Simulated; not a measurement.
All-electron atom: the iridium ion Ir2+ in [Kr] 4d10 4f14 5s2 5p4 5d7 5f2 (not the ground configuration).

Calculated with a radial shooting solver on a logarithmic mesh with Libxc functionals: Dirac Kohn-Sham, PBEsol, spin-unpolarised, spherical densities, point nucleus; open shells are shared between the two j in proportion to 2j + 1.

Energy parts (hartree):
| part | energy |
|---|---|
| total | -17846.3404 |
| kinetic | 20342.3387 |
| electron-nucleus | -44701.5794 |
| Hartree | 6855.1475 |
| exchange-correlation | -342.2472 |

Orbitals (lengths in bohr, moments of r in powers of bohr; <r^-3> diverges for s and p1/2):
orbital      occ.  eigenvalue (hartree)  <r^-3>   <1/r>      <r^2>       <r^4>
1s1/2           2             -2794.242       -   92.23  0.0004195   4.811e-07
2s1/2           2             -489.6382       -   22.57   0.006360  0.00007084
2p1/2           2             -469.0926       -   22.52   0.004518  0.00004234
2p3/2           4             -409.2991   18740   18.59   0.005711  0.00006395
3s1/2           2             -115.5986       -   8.284    0.04140    0.002593
3p1/2           2             -106.3989       -   8.197    0.03785    0.002272
3p3/2           4             -93.30765    4310   7.173    0.04433    0.003081
3d3/2           4             -77.95270   750.1   7.071    0.03414    0.002062
3d5/2           6             -75.12306   628.6   6.834    0.03591    0.002261
4s1/2           2             -25.77171       -   3.496     0.2024     0.05937
4p1/2           2             -21.89227       -   3.386     0.2074     0.06396
4p3/2           4             -18.79239    1022   3.030     0.2411     0.08634
4d3/2           4             -12.43444   158.2   2.823     0.2576      0.1059
4d5/2           6             -11.85869   129.6   2.740     0.2698      0.1161
4f5/2           6              -3.76263   25.90   2.342     0.3400      0.2422
4f7/2           8              -3.64716   24.65   2.309     0.3497      0.2566
5s1/2           2              -4.93383       -   1.412      1.046       1.580
5p1/2     1.33333              -3.69045       -   1.292      1.225       2.227
5p3/2     2.66667              -3.16014   173.1   1.169      1.443       3.094
5d3/2         2.8              -1.45373   17.31  0.9031      2.379       9.226
5d5/2         4.2              -1.39200   13.99  0.8767      2.509       10.27
5f5/2    0.857143              -0.27691  0.2185  0.2918      20.77       722.0
5f7/2     1.14286              -0.27605  0.2111  0.2898      20.97       733.8

The highest occupied level is 5f7/2 at -7.512 eV. The density falls to 0.001 e/bohr^3 at r = 5.20 bohr. Summed over all electrons, <r^2> = 76.54 bohr^2, which gives a Langevin (diamagnetic) susceptibility term of -60.6 x 10^-6 cm^3/mol.

The calculation behind this took 0.22 s (wall time) on one thread (processor not recorded).
